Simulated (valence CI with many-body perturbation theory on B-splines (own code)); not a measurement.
**Fl⁹³⁺: one-electron terms**

Calculated by configuration interaction combined with many-body perturbation theory (CI+MBPT): three valence electrons over a frozen Dirac-Fock core [Ar], radial functions for each j: 9 s, 9 p, 10 d, 8 f, 5 g, 3 h, 1 i, with the one-electron correlation potential Σ1 (screened to all orders), the two-electron term Σ2, the three-electron term Σ3, Breit, model QED; selected single and double excitations, second order for the rest (own B-spline code, finite nucleus).

The last digits are not significant, and no measured levels were compared; by estimate large intervals hold to a few tenths of a per cent, small ones and those within an open d or f shell to about a per cent. The list stops below the first excitations out of the core. Only levels of the ground parity were solved; by the run's estimate the other parity begins above the list, which can be wrong where configurations are misplaced. The start configuration was taken from a lighter ion of the sequence.

These are the spectroscopic orbitals of the CI (the correlating ones are not listed), shaped by the core and the other valence electrons. h is the expectation value of the core's Dirac-Fock operator, without the valence repulsion; Σ1 is computed up to l = 3 at one energy for each symmetry, that of its lowest orbital but kept below the first core excitation, so for empty shells it is not the orbital's own correlation shift; Breit and QED include the response of the core.

| Orbital | h (hartree) | Σ1 (cm⁻¹) | Breit (cm⁻¹) | QED (cm⁻¹) | ⟨r⟩ (bohr) |
| --- | --- | --- | --- | --- | --- |
| 4s1/2 | -372.63 | -11365 | 106790 | 77949 | 0.1944 |
| 5s1/2 | -226.68 | -4156 | 49132 | 37423 | 0.3204 |
| 6s1/2 | -152.17 | -2051 | 26214 | 20656 | 0.4785 |
| 4p1/2 | -366.45 | -13578 | 169090 | 20649 | 0.1876 |
| 5p1/2 | -223.64 | -5037 | 79689 | 9956 | 0.3147 |
| 6p1/2 | -150.47 | -2525 | 41885 | 5510 | 0.4739 |
| 4p3/2 | -319.98 | -9913 | 65103 | 20047 | 0.2172 |
| 5p3/2 | -200.95 | -3971 | 32419 | 10129 | 0.3519 |
| 6p3/2 | -137.75 | -2048 | 22193 | 5772 | 0.5189 |
| 3d3/2 | -569.58 | -25913 | 162688 | -5267 | 0.09527 |
| 4d3/2 | -312.05 | -13188 | 63531 | -587 | 0.2011 |
| 5d3/2 | -197.1 | -5273 | 31751 | -58.0 | 0.3381 |
| 3d5/2 | -548.41 | -17248 | 87592 | 3870 | 0.1010 |
| 4d5/2 | -303.5 | -11035 | 35166 | 2681 | 0.2081 |
| 5d5/2 | -192.78 | -4259 | 17593 | 1546 | 0.3467 |
| 4f5/2 | -297.07 | -30696 | 13847 | -2500 | 0.1809 |
| 5f5/2 | -189.8 | -11604 | 6199 | -1178 | 0.3210 |
| 4f7/2 | -293.71 | -19449 | 4181 | -457 | 0.1844 |
| 5f7/2 | -188.02 | -7525 | 2215 | -139 | 0.3250 |
| 5g7/2 | -186.37 |  | 1368 | -458 | 0.2865 |
| 5g9/2 | -185.44 |  | 198 | 88.8 | 0.2889 |

Among the shells of the start configuration 3d3, Σ1 is largest in size for 3d3/2, where it is 0.021 % of h.

Lowest root of each symmetry, sizes in configuration state functions:

| J | Parity | Roots | Reference | Variational | Second order | Change by selected CI (cm⁻¹) | Change by second order (cm⁻¹) |
| --- | --- | --- | --- | --- | --- | --- | --- |
| 3/2 | even | 2 | 71 | 4978 | 2584 | -9693 | -1 |

Timing: the run behind this took 20 s (wall time) on one thread of AMD EPYC 7R43 (Zen 3). The host was shared, so the time is rough.
